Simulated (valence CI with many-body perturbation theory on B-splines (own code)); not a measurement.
# Fm68+: E2, M1 decay

Calculated by configuration interaction combined with many-body perturbation theory (CI+MBPT): four valence electrons over a frozen Dirac-Fock core [Ar] 3d10, a basis of 11 s, 11 p, 9 d, 7 f, 5 g, 2 h, 1 i functions for each j, with the one-electron correlation potential Σ1 (screened to all orders), the two-electron term Σ2, the three-electron term Σ3, Breit, model QED; selected single and double excitations, second order for the rest (own B-spline code, finite nucleus).

No measured spectrum was set against this ion. As an estimate, large intervals hold to a few tenths of a per cent, small ones and those within an open d or f shell to about a per cent.

Lines 1 to 14 of 14 in falling wavelength, among levels below 115.75 Ry, chosen from the decays that carry over 1 % of a level's rate. Wavelengths and rates use the calculated energies. Electric multipoles are in the length gauge, E1 and E2 with the static RPA response of the core. Weak lines are less certain than strong ones. Lines between different terms over intervals too small for the method are left out, as are lines whose strength nearly cancels.

Levels are named by their leading jj configuration (3d3/2^4 stands for four electrons in 3d with j = 3/2), which in mixed levels can hold well under half, so a name can repeat and another be missing. Letters in brackets count levels of one name in rising energy.

| λ vac (Å) | Upper | Lower | Type | A (s⁻¹) | Branch % |
| --- | --- | --- | --- | --- | --- |
| 26.96 | (4s 4p1/2 4p3/2 4d5/2) J=4 [a] | (4s 4p1/2^2 4d5/2) J=3 | M1 | 5.30e+08 | 1.1 |
| 25.83 | (4s^2 4p3/2 4d5/2) J=4 | (4s^2 4p1/2 4d5/2) J=3 | M1 | 5.17e+08 | 20.1 |
| 25.83 | (4s^2 4p3/2 4d5/2) J=4 | (4s^2 4p1/2 4d5/2) J=3 | E2 | 3.80e+07 | 1.5 |
| 25.73 | (4s^2 4p3/2 4d5/2) J=4 | (4s^2 4p1/2 4d5/2) J=2 | E2 | 6.84e+07 | 2.7 |
| 25.41 | (4s^2 4p1/2 4p3/2) J=1 | (4s^2 4p1/2^2) J=0 | M1 | 6.75e+08 | 100.0 |
| 25.15 | (4s^2 4p3/2^2) J=2 | (4s^2 4p1/2 4p3/2) J=2 | M1 | 5.20e+08 | 17.6 |
| 25.15 | (4s^2 4p3/2^2) J=2 | (4s^2 4p1/2 4p3/2) J=2 | E2 | 1.70e+08 | 5.8 |
| 25.08 | (4s^2 4p1/2 4p3/2) J=2 | (4s^2 4p1/2^2) J=0 | E2 | 9.65e+07 | 100.0 |
| 24.83 | (4s^2 4p3/2^2) J=2 | (4s^2 4p1/2 4p3/2) J=1 | M1 | 5.24e+08 | 17.8 |
| 24.83 | (4s^2 4p3/2^2) J=2 | (4s^2 4p1/2 4p3/2) J=1 | E2 | 7.47e+07 | 2.5 |
| 24.45 | (4s^2 4p3/2^2) J=0 | (4s^2 4p1/2 4p3/2) J=2 | E2 | 2.74e+08 | 9.2 |
| 24.15 | (4s^2 4p3/2^2) J=0 | (4s^2 4p1/2 4p3/2) J=1 | M1 | 1.12e+09 | 37.4 |
| 13.65 | (4s 4p1/2 4p3/2 4d3/2) J=4 | (4s^2 4p1/2 4p3/2) J=2 | E2 | 1.72e+09 | 1.6 |
| 13.52 | (4s 4p1/2^2 4d3/2) J=2 | (4s^2 4p1/2^2) J=0 | E2 | 2.00e+09 | 1.3 |

Run time: the calculation behind this took 3.5 min on one thread of Arm Neoverse V1. The host was shared with other jobs.
